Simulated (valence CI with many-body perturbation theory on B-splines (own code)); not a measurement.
## Energy levels of Fr⁴⁶⁺

Method: relativistic CI+MBPT: five valence electrons over a frozen Dirac-Fock core [Kr], a basis of 7 s, 7 p, 8 d, 6 f, 4 g, 1 h functions for each j, with the one-electron correlation potential Σ1 (screened to all orders), the two-electron term Σ2, the three-electron term Σ3, Breit, model QED; selected single and double excitations, second order for the rest (own B-spline code, finite nucleus).

The last digits are not significant, and no measured levels were compared; by estimate large intervals hold to a few tenths of a per cent, small ones and those within an open d or f shell to about a per cent. The list stops below the first excitations out of the core. Only levels of the ground parity were solved; by the run's estimate the other parity begins above the list, which can be wrong where configurations are misplaced.

Levels 1 to 36 of 36, with energies above the lowest level, (4d3/2^4 4d5/2) J=5/2. "Leading %" is the weight of the configuration and term that name the level; weights of strongly mixed levels are sums over their largest components and can fall short. In the jj column 3d3/2^4 stands for four electrons in 3d with j = 3/2. Lifetimes count E1, E2, E3, M1 and M2 decay at the calculated energies, and are blank where another channel may lead or the interval is too uncertain; long ones can be off by a factor of two.

```csv
No.,Configuration,Term,J,E (cm⁻¹),Leading %,g,Lifetime,Leading jj
1,4d5,2D,5/2,0,26,1.262,,4d3/2^4 4d5/2 (98 %)
2,4d5,6S,5/2,290480,33,1.334,1.29 μs,4d3/2^3 4d5/2^2 (96 %)
3,4d5,4G,7/2,336260,31,1.169,2.73 μs,4d3/2^3 4d5/2^2 (99 %)
4,4d5,4D,3/2,342580,38,1.141,1.27 μs,4d3/2^3 4d5/2^2 (99 %)
5,4d5,2H,11/2,346000,45,1.099,,4d3/2^3 4d5/2^2 (99 %)
6,4d5,2G,9/2,364450,34,1.134,1.99 ms,4d3/2^3 4d5/2^2 (98 %)
7,4d5,2D,5/2,378310,36,1.127,63.2 μs,4d3/2^3 4d5/2^2 (97 %)
8,4d5,4P,1/2,392800,37,1.754,302 μs,4d3/2^3 4d5/2^2 (95 %)
9,4d5,2F,7/2,394590,40,1.066,57.0 μs,4d3/2^3 4d5/2^2 (98 %)
10,4d5,2D,3/2,463360,64,0.802,15.1 μs,4d3/2^3 4d5/2^2 (95 %)
11,4d5,6S,5/2,622180,37,1.329,639 ns,4d3/2^2 4d5/2^3 (95 %)
12,4d5,4D,7/2,657470,52,1.212,1.12 μs,4d3/2^2 4d5/2^3 (99 %)
13,4d5,4G,11/2,663400,50,1.094,1.67 μs,4d3/2^2 4d5/2^3 (99 %)
14,4d5,4G,9/2,669160,64,1.145,1.68 μs,4d3/2^2 4d5/2^3 (98 %)
15,4d5,4D,1/2,683750,78,0.439,898 ns,4d3/2^2 4d5/2^3 (98 %)
16,4d5,2I,13/2,686970,100,1.071,8.36 μs,4d3/2^2 4d5/2^3 (100 %)
17,4d5,4P,3/2,692150,53,1.165,665 ns,4d3/2^2 4d5/2^3 (98 %)
18,4d5,2F,5/2,695400,42,1.020,1.19 μs,4d3/2^2 4d5/2^3 (98 %)
19,4d5,2H,9/2,719660,52,1.105,1.03 μs,4d3/2^2 4d5/2^3 (100 %)
20,4d5,2G,7/2,727410,61,0.986,3.33 μs,4d3/2^2 4d5/2^3 (99 %)
21,4d5,4F,5/2,732860,65,1.053,964 ns,4d3/2^2 4d5/2^3 (99 %)
22,4d5,2D,3/2,733970,83,0.864,2.48 μs,4d3/2^2 4d5/2^3 (95 %)
23,4d5,4P,1/2,757800,48,1.751,1.33 μs,4d3/2^2 4d5/2^3 (92 %)
24,4d5,2G,7/2,761360,48,1.032,1.91 μs,4d3/2^2 4d5/2^3 (98 %)
25,4d5,2G,9/2,794180,80,1.104,3.49 μs,4d3/2^2 4d5/2^3 (98 %)
26,4d5,2P,3/2,847530,74,1.183,3.34 μs,4d3/2^2 4d5/2^3 (98 %)
27,4d5,2D,5/2,865450,81,1.181,2.00 μs,4d3/2^2 4d5/2^3 (96 %)
28,4d5,4P,5/2,996790,34,1.250,424 ns,4d3/2 4d5/2^4 (97 %)
29,4d5,2F,7/2,1033700,28,1.185,617 ns,4d3/2 4d5/2^4 (99 %)
30,4d5,4D,3/2,1043600,32,1.010,498 ns,4d3/2 4d5/2^4 (99 %)
31,4d5,2H,11/2,1044100,54,1.075,790 ns,4d3/2 4d5/2^4 (99 %)
32,4d5,2G,9/2,1067500,50,1.118,869 ns,4d3/2 4d5/2^4 (98 %)
33,4d5,2D,5/2,1084300,57,1.110,787 ns,4d3/2 4d5/2^4 (96 %)
34,4d5,2G,7/2,1097000,50,1.020,861 ns,4d3/2 4d5/2^4 (98 %)
35,4d5,2P,1/2,1120100,44,1.368,848 ns,4d3/2 4d5/2^4 (95 %)
36,4d5,2D,3/2,1185100,74,0.856,674 ns,4d3/2 4d5/2^4 (97 %)
```

The ionisation energy to 4d4 3P_0 of the next ion comes out as 2451.2 eV (NIST: 2450 ± 4 eV (theoretical)). All 36 levels together are meant to be complete up to 1348100 cm⁻¹.

Time and hardware: the run behind this needed 3.9 min of wall time on one thread of Arm Neoverse V2. The host was shared with other jobs, which can slow a run.
